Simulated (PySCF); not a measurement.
Radial density of Cm⁸⁶⁺ (curium, charge +86)

UHF, [Ne], closed-shell 1S. Calculation: PySCF 2.14, in an uncontracted even-tempered set (17 s from 77 bohr⁻², ratio 2.2; 10 p from 100 bohr⁻², ratio 2.2; 5 d from 380 bohr⁻², ratio 2.4; 5 f from 570 bohr⁻², ratio 2.4; 4 g from 850 bohr⁻², ratio 2.4); the non-relativistic Hamiltonian (point nucleus).

| r (bohr) | 4πr²ρ (e/bohr) |
| --- | --- |
| 0.000266 | 0.5260 |
| 0.000448 | 1.437 |
| 0.000753 | 3.835 |
| 0.00127 | 9.833 |
| 0.00213 | 23.57 |
| 0.00358 | 50.50 |
| 0.00603 | 89.80 |
| 0.0101 | 118.7 |
| 0.0171 | 109.1 |
| 0.0287 | 109.4 |
| 0.0482 | 138.5 |
| 0.0811 | 62.47 |
| 0.136 | 3.565 |
| 0.230 | 0.007738 |

A non-relativistic calculation at this Z misses sizeable relativistic shifts. Spin-orbit coupling, which splits the p, d and f shells strongly at this Z, is absent.
